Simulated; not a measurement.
Calculated with an electronic-structure code (gas phase, PBE0-D4/def2-TZVP geometries, no zero-point term in ΔE). CCSD(T)/CBS is the MP2 limit (def2-TZVPP, def2-QZVPP) plus CCSD(T) − MP2 in def2-TZVPP, frozen cores. Functionals use def2-TZVPP. Scalar relativity is left out up to krypton.

Consider the cleavage of the B–Si bond: `B[SiH]1BO1` + `C[NH][ZnH]` → `B[N](C)[ZnH]` + `B1O[SiH2]1`.

```
       species  r2SCAN-D4 energy (Eh)
  `B[SiH]1BO1`             -416.76068
  `C[NH][ZnH]`            -1875.21059
`B[N](C)[ZnH]`            -1900.68606
  `B1O[SiH2]1`             -391.34571
```

Q: Work out ΔE.

A: ΔE = (-1900.68606) + (-391.34571) − (-416.76068) − (-1875.21059) = -0.06050 Eh = -158.8 kJ/mol. CCSD(T)/CBS gives -167.7 kJ/mol.

Largest T1 diagnostic among the species: 0.021, so the coupled-cluster value is less sure than usual.

From PBE to PBE0 (25 % exact exchange), in def2-TZVPP and without D4, ΔE moves by −8.2 kJ/mol.

Wall-clock times of runs on species here: PBE0-D4/def2-TZVP vibrational analysis (3 runs), 34 to 89 s each. They ran on 2 threads of Arm Neoverse V1 or Intel Xeon Platinum 8581C. Shared hosts; development build.
